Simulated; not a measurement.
Reaction (substitution at a C–Si bond): `CC[Si]1(F)C=N1` + `[NH2][GeH3]` → `CC[NH][GeH3]` + `F[SiH]1C=N1`

Isolated molecules relaxed with PBE0-D4/def2-TZVP; ΔE leaves out vibrations. CBS: MP2 limit from def2 TZ/QZ plus the TZ coupled-cluster correction, frozen cores. Functionals use def2-TZVPP. B3LYP here is the variant with VWN-RPA as its local correlation; programs differ in this. For Ge outer-core shells are correlated without core-valence functions, which leaves a few kJ/mol of doubt a bond. Scalar relativity is left out up to krypton. Each species was taken in one conformer, which may not be the lowest.

```
             level  ΔE (kJ/mol)
          B3LYP-D4         74.9
             BHLYP         73.2
SCS-MP2/def2-TZVPP         73.1
     HF/def2-QZVPP         68.9
```

Problem. What does CCSD(T)/CBS give? (An estimate is asked.)

Solution. The program gave: +75.4 kJ/mol. The listed levels differ from it by -0.5, -2.2, -2.3, -6.5 kJ/mol.

Largest T1 diagnostic among the species: 0.014.

In def2-TZVPP, CCSD(T) changes the Hartree–Fock value by +5.0 kJ/mol (the triples alone add +0.3 kJ/mol) and MP2 changes it by +8.2 kJ/mol. At CCSD(T), def2-SVP lies −19.1 kJ/mol from the extrapolated value and def2-TZVPP −1.1 kJ/mol. Leaving LDA and LC-ωPBE aside and taking each functional with its dispersion term where it has one, the values, not all of them listed here, spread over 6.9 kJ/mol, from BLYP-D4 to r2SCAN0-D4.

CCSD(T)/CBS has its own doubt, a few kJ/mol and more with outer-core shells, so smaller differences from it don't rank the levels.

Wall times of runs on species here (6 to 13 atoms): BLYP-D4/def2-TZVPP single point (4 runs), 1.1 to 4.3 s each on 2 to 4 threads; PBE0-D4/def2-TZVP vibrational analysis (4 runs), 38 s to 2.7 min each on 2 to 4 threads, plus one NVIDIA H100 GPU for one of the runs. They ran on various AMD EPYC, Arm Neoverse and Intel Xeon processors (where recorded). Some hosts and some GPUs were shared, so the times are rough. The program was a development build.
